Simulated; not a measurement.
Q: The neptunium ion Np3+ is in [Rn] 5f4. Method: scalar-relativistic Kohn-Sham, r2SCAN, spin-polarised, spherical densities, finite nucleus; meta-GGA in the generalised Kohn-Sham scheme; Fermi nuclear charge, rms radius of each element as measured or else 0.836 A^(1/3) + 0.57 fm; computed with a radial shooting solver on a logarithmic mesh with Libxc functionals. Open shells are filled with parallel spins first. One electron is removed from 6s, 5f, 5d, 6p in turn, with full relaxation. Which removal costs least, and what does each cost?

A: 5f 34.965 eV; 6p 51.660 eV; 6s 78.452 eV; 5d 136.19 eV. The 5f electron leaves first.

Time and hardware: 5 timed runs behind this needed 0.31 s of wall time each, on one thread (processor not recorded).
